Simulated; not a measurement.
Results of a calculation; reference values are marked as such.
Es37+, 62 electrons, occupied as [Kr] 4d10 4f14 5s2. Code: a radial shooting solver on a logarithmic mesh with Libxc functionals. Model: scalar-relativistic Kohn-Sham, PBE, spin-unpolarised, spherical densities, point nucleus.

Unscreened Slater integrals over Kohn-Sham orbitals (cm^-1).

\begin{tabular}{lr}
integral & value \\ \hline
F0(5s,5s) & 370410 \\
F0(5s,4f) & 442780 \\
G3(5s,4f) & 51515 \\
F0(5s,4d) & 438900 \\
G2(5s,4d) & 54796 \\
F0(5s,4p) & 441150 \\
G1(5s,4p) & 45365 \\
F0(4f,4f) & 667240 \\
F2(4f,4f) & 350970 \\
F4(4f,4f) & 228370 \\
F6(4f,4f) & 166860 \\
F0(4f,4d) & 642980 \\
F2(4f,4d) & 320710 \\
F4(4f,4d) & 208230 \\
G1(4f,4d) & 340130 \\
G3(4f,4d) & 230620 \\
G5(4f,4d) & 168200 \\
F0(4f,4p) & 650900 \\
F2(4f,4p) & 329560 \\
G2(4f,4p) & 270190 \\
G4(4f,4p) & 195570 \\
F0(4d,4d) & 630830 \\
F2(4d,4d) & 321880 \\
F4(4d,4d) & 218140 \\
F0(4d,4p) & 637480 \\
F2(4d,4p) & 327190 \\
G1(4d,4p) & 411030 \\
G3(4d,4p) & 261260 \\
F0(4p,4p) & 645790 \\
F2(4p,4p) & 336550 \\
\end{tabular}

Cost: the calculation behind this took 0.12 s on one thread (processor not recorded).
